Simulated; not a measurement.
A set of 12 reactions (ligand exchange), with CCSD(T)/CBS values in kJ/mol:

```csv
reaction,ΔE
`[CH3][Nb](=[O])([OH])[OH]` + H–F → `[O]=[Nb]([OH])([OH])[F]` + CH₄,-176.7
`C[SiH2]S[SiH](Cl)Cl` + NH₃ → `C[SiH2]N` + `S[SiH](Cl)Cl`,29.0
`N=[C](F)[GeH3]` + `C=C(N)O` → `C=C(N)[O][GeH3]` + `N=CF`,-40.4
`[SiH3]OC[SiH2]Cl` + `SS` → `SS[SiH2]Cl` + `CO[SiH3]`,-74.1
`OCB1[SiH2][SiH2]1` + H–F → `FB1[SiH2][SiH2]1` + CH₃OH,-87.7
`[CH3][Nb](=[O])([OH])[OH]` + NH₃ → `[NH2][Nb](=[O])([OH])[OH]` + CH₄,-75.9
`[SiH3][NH][AlH][TeH]` + H₂Se → `[SiH3][NH][AlH][SeH]` + H₂Te,-3.9
`C[O][SnH]([OH])[Cl]` + HBr → `C[O][SnH]([OH])[Br]` + HCl,-15.6
`C=N[SiH2][AlH][SiH3]` + HCl → `C=N[SiH2]Cl` + `[AlH2][SiH3]`,-105.9
`[CH3][AlH][CH]1CC1` + `BO` → `B[O][AlH][CH3]` + `C1CC1`,-138.8
`Cl[SiH2]BBr` + `CC(N)=O` → `CC(=O)N[SiH2]Cl` + `BBr`,-81.6
`C[CH](C)[Mg][Cl]` + HCl → `[Cl][Mg][Cl]` + `CCC`,-234.8
```

Isolated molecules relaxed with PBE0-D4/def2-TZVP; ΔE leaves out vibrations. CBS: MP2 limit from def2 TZ/QZ plus the TZ coupled-cluster correction, frozen cores. This one scheme is used for every species. Functionals use def2-TZVPP. B3LYP here is the variant with VWN-RPA as its local correlation; programs differ in this. def2 core potentials past Kr. For Br, Ge, Mg, Nb, Se, Sn, Te outer-core shells are correlated without core-valence functions, which leaves a few kJ/mol of doubt a bond. Scalar relativity is left out up to krypton. One conformer a species, not always the lowest.

Give the mean, mean absolute and largest difference (level minus CCSD(T)/CBS, kJ/mol) for: PBE-D4, PBE0-D4, B3LYP-D4, ωB97X-V, B2PLYP, PBE, r2SCAN, PBE0, B3LYP, SCS-MP2/def2-TZVPP, CCSD(T)/def2-TZVPP, MP2/def2-QZVPP, SCS-MP2/def2-QZVPP, HF/CBS(def2). (Best estimate.)

Computed: 
| level | mean | mean absolute | largest |
| --- | --- | --- | --- |
| PBE-D4 | 4.8 | 7.8 | 19.1 |
| PBE0-D4 | 2.3 | 4.7 | 13.1 |
| B3LYP-D4 | -3.2 | 4.8 | -17.0 |
| ωB97X-V | -3.8 | 5.7 | -19.6 |
| B2PLYP | -5.4 | 6.5 | -18.3 |
| PBE | 2.9 | 8.0 | 21.8 |
| r2SCAN | -3.9 | 6.6 | -22.7 |
| PBE0 | 0.5 | 5.5 | 15.4 |
| B3LYP | -6.1 | 9.8 | -24.2 |
| SCS-MP2/def2-TZVPP | -4.0 | 4.6 | -8.6 |
| CCSD(T)/def2-TZVPP | -0.1 | 2.7 | 4.5 |
| MP2/def2-QZVPP | -1.4 | 3.9 | -9.2 |
| SCS-MP2/def2-QZVPP | -4.2 | 4.5 | -10.1 |
| HF/CBS(def2) | -17.2 | 19.1 | -44.7 |

The largest T1 diagnostic in the set is 0.022, for `[O]=[Nb]([OH])([OH])[F]` (customary mark 0.02).

CCSD(T)/CBS is a level of theory with its own doubt, and the functionals carry their triple-zeta basis error, so these figures describe this set and don't rank the functionals.

Wall-clock times of runs on species here (2 to 14 atoms): PBE-D4/def2-TZVPP single point (42 runs), 0.2 to 8.1 s each on 2 to 4 threads, plus one NVIDIA H100 GPU for 2 of the runs; wB97X-V/def2-TZVPP single point (42 runs), 0.4 to 18 s each on 2 to 4 threads, plus one NVIDIA H100 GPU for 2 of the runs; MP2/def2-QZVPP single point (28 runs), 3.6 to 39 s each on 2 to 4 threads, plus one NVIDIA H100 GPU for 5 of the runs; PBE0-D4/def2-TZVP vibrational analysis (30 runs), 1.2 s to 3.1 min each on 2 to 4 threads. They ran on various AMD EPYC, Arm Neoverse and Intel Xeon processors (where recorded). Some hosts and some GPUs were shared with other jobs. The program was a development build.
